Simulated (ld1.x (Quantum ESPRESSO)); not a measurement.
Pseudopotential generation for praseodymium (Pr): ultrasoft, PBE, fully relativistic.

* Element: Pr
* Generator: ld1.x (Quantum ESPRESSO) 7.5
* Type: ultrasoft
* Functional: PBE
* Relativity: fully relativistic
* Frozen core: [Kr] 4d10
* Valence charge: 13
* Reference configuration: 4f3 5s2 5p6 5d0 6s2 6p0
* Partial waves: 5s (bound): rcut 1.95, rcutus 2.20 bohr; 6s (bound): rcut 1.95, rcutus 2.20 bohr; 5p (bound): rcut 2.30, rcutus 2.90 bohr; 6p (bound, empty): rcut 2.30, rcutus 2.90 bohr; 5d (bound, empty): rcut 3.10, rcutus 3.60 bohr; 5d channel at 1.45 Ry: rcut 3.10, rcutus 3.60 bohr; 4f (bound): rcut 1.85, rcutus 2.05 bohr; 4f channel at 0.35 Ry: rcut 1.85, rcutus 2.05 bohr
* Local potential: all-electron potential smoothed inside 2.85 bohr (lloc = -1)
* Core correction: none
* Augmentation charge: PSQ, radius 1.95 bohr

Open shells are filled in proportion to 2j + 1 (rel_dist='average').

Results:

* Configuration tests: test run stopped at test 3 of 7 (negative rho)
* Lowest eigenvalue of the overlap operator: -0.92 (p3/2 channel); it is negative, so in a basis up to 400 Ry S is not positive definite and the file is unfit for use
* Density cutoff estimated by the generator: 179 Ry

The ghost test of this file was not conclusive. Its overlap operator is not positive definite in a basis up to 400 Ry (lowest eigenvalue s -0.26, p1/2 -0.10, p3/2 -0.92), so the file is unfit for use: the generalised eigenproblem breaks down once the basis is large enough, and its test numbers describe a broken file.

Generation and tests took about 4.2 s on one core of a shared server CPU.
